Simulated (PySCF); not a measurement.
Species: Au(SPMe3)Cl, C3H9AuClPS (singlet state).
Bonds: Au1–S2, Au1–Cl16, S2–P3, P3–C4, P3–C5, P3–C6. Hydrogens: H7, H8, H9 on C4; H10, H11, H12 on C5; H13, H14, H15 on C6.

Method: PBE0-D3(BJ)/def2-SVP geometry optimisation, gas phase, def2 core potentials past Kr in PySCF; density fitting, grid level 1; the optimiser is geomeTRIC in internal coordinates, started from a GFN2-xTB structure with every atom displaced at random (about 0.03 Å).

Step 3: E = -39574.0759 eV
```
atom  x, y, z in Å  |  force x, y, z in eV/Å
Au1    -0.8858   -1.6547   -2.2689   -0.007   0.136  -0.010
S2     -1.1960   -1.9991    0.0409    0.147   0.153  -0.100
P3     -0.1787   -0.2671    0.3437   -0.328  -0.086   0.107
C4     -1.0107    1.2011   -0.3322    0.464   0.022  -0.113
C5     -0.0146    0.0090    2.1317   -0.027  -0.094  -0.157
C6      1.5109   -0.2690   -0.2913    0.250   0.139   0.026
H7     -0.5193    2.1027    0.0747   -0.121  -0.048  -0.052
H8     -2.0701    1.1774   -0.0537   -0.078  -0.004   0.005
H9     -0.9053    1.1852   -1.4333   -0.131  -0.009   0.218
H10     0.5464    0.9353    2.3189    0.003   0.006   0.052
H11    -1.0114    0.0721    2.5866   -0.042   0.003   0.020
H12     0.5196   -0.8512    2.5581    0.011   0.019   0.066
H13     1.5091   -0.2003   -1.3880   -0.074  -0.018  -0.016
H14     1.9949   -1.2129   -0.0027   -0.013   0.018   0.034
H15     2.0648    0.5854    0.1367   -0.039  -0.097  -0.049
Cl16   -0.3883   -0.8480   -4.3548   -0.013  -0.142  -0.030
```

Step 4: E = -39574.1096 eV
```
atom  x, y, z in Å  |  force x, y, z in eV/Å
Au1    -0.8988   -1.6564   -2.3532    0.064   0.156   0.141
S2     -1.1856   -1.9449   -0.0316    0.191   0.150  -0.001
P3     -0.1513   -0.2407    0.3663   -0.591  -0.116  -0.200
C4     -0.9986    1.2280   -0.2905    0.511   0.056   0.026
C5     -0.0283   -0.0043    2.1587    0.050  -0.153  -0.137
C6      1.5298   -0.2406   -0.2805    0.278   0.089  -0.026
H7     -0.5157    2.1394    0.1004   -0.098  -0.023   0.022
H8     -2.0534    1.1865    0.0045   -0.065   0.011  -0.029
H9     -0.9034    1.2198   -1.3875   -0.161  -0.064   0.044
H10     0.5360    0.9143    2.3723   -0.015   0.008   0.063
H11    -1.0383    0.0569    2.5857   -0.010   0.012   0.014
H12     0.4903   -0.8752    2.5845   -0.007   0.033   0.062
H13     1.5071   -0.1718   -1.3783   -0.078  -0.031   0.018
H14     2.0122   -1.1890   -0.0058   -0.006   0.001   0.032
H15     2.1038    0.6053    0.1314   -0.036  -0.024   0.004
Cl16   -0.4400   -1.0613   -4.5099   -0.025  -0.103  -0.032
```

Step 5: E = -39574.1326 eV
```
atom  x, y, z in Å  |  force x, y, z in eV/Å
Au1    -0.9022   -1.6548   -2.3952    0.070   0.127   0.142
S2     -1.1705   -1.9124   -0.0729    0.146   0.077   0.025
P3     -0.1380   -0.2248    0.3686   -0.396  -0.081  -0.225
C4     -0.9768    1.2517   -0.2697    0.243   0.050   0.105
C5     -0.0411   -0.0238    2.1644    0.035  -0.105  -0.034
C6      1.5502   -0.2158   -0.2702    0.116   0.000  -0.037
H7     -0.5041    2.1673    0.1176   -0.018   0.001   0.040
H8     -2.0308    1.2039    0.0351   -0.010   0.020  -0.029
H9     -0.9088    1.2456   -1.3650   -0.090  -0.060  -0.077
H10     0.5176    0.8909    2.4100   -0.019   0.006   0.035
H11    -1.0604    0.0324    2.5719    0.015   0.010   0.008
H12     0.4672   -0.8987    2.5947   -0.011   0.018   0.013
H13     1.5135   -0.1511   -1.3681   -0.024  -0.026   0.022
H14     2.0329   -1.1640    0.0040    0.003  -0.002   0.020
H15     2.1235    0.6299    0.1373   -0.017   0.034   0.023
Cl16   -0.5064   -1.2103   -4.5963   -0.042  -0.070  -0.030
```

Task: Estimate the geometry and energy of step 6. (The exact step hangs on the optimiser's Hessian estimate; all steps are aligned on step 5, rigid shifts and turns removed.)

Result: E = -39574.1473 eV, largest force 0.139 eV/Å
```
atom  x, y, z in Å  |  force x, y, z in eV/Å
Au1    -0.9035   -1.6520   -2.4406    0.008   0.030   0.065
S2     -1.1415   -1.8788   -0.1236    0.082  -0.010   0.022
P3     -0.1245   -0.2056    0.3598   -0.053  -0.027  -0.090
C4     -0.9405    1.2864   -0.2541   -0.091   0.023   0.093
C5     -0.0617   -0.0597    2.1611   -0.019   0.000   0.077
C6      1.5818   -0.1735   -0.2450   -0.090  -0.099  -0.040
H7     -0.4691    2.1993    0.1357    0.060   0.019   0.018
H8     -1.9947    1.2439    0.0570    0.027   0.022   0.000
H9     -0.9066    1.2785   -1.3497    0.012  -0.015  -0.126
H10     0.4829    0.8490    2.4576   -0.010   0.003  -0.009
H11    -1.0912   -0.0169    2.5457    0.024  -0.002   0.001
H12     0.4362   -0.9424    2.5869   -0.003  -0.010  -0.039
H13     1.5492   -0.1177   -1.3432    0.038  -0.008   0.005
H14     2.0707   -1.1148    0.0416    0.013   0.002   0.008
H15     2.1325    0.6825    0.1685    0.000   0.061   0.013
Cl16   -0.6545   -1.4123   -4.6914    0.001   0.010   0.001
```

The energy changes by -0.0147 eV. The first-order estimate −F·Δx gives -0.0347 eV and the mean of the old and new forces, exact on a quadratic surface, -0.0146 eV. The step makes an angle of 81° with the force vector and moves no atom by more than 0.268 Å.

The cost below is that of the whole optimisation. Time: 4.3 min; peak memory 0.76 GiB. Hardware: one thread, Arm Neoverse V2 (aarch64), shared host with 96 logical CPUs at a one-minute load of 60.
